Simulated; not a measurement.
Input:

Input:
```yaml
crystal:
  periodic: [false, false, false]
  atoms:
    - {symbol: C, position_ang: [1.18898224, 0.04873482, -0.06045649]}
    - {symbol: C, position_ang: [-0.12541174, -0.16597416, 0.29832652]}
    - {symbol: O, position_ang: [-1.20025295, 0.14350768, -0.28877278]}
    - {symbol: H, position_ang: [1.44701343, 0.56072454, -0.98375574]}
    - {symbol: H, position_ang: [1.99179655, -0.29557750, 0.58346003]}
    - {symbol: H, position_ang: [-0.21820940, -0.70977238, 1.28325774]}
basis:
  gaussian:
    orbitals: def2-TZVP
hamiltonian:
  xc: {name: PBE0}
total_charge: -1
```

Predict the final energy.

-153.11281 Eh (PBE0/def2-TZVP). The basis has 111 functions.

It need not be the lowest isomer of its formula. Whether it binds its extra electron was not tested at this geometry.
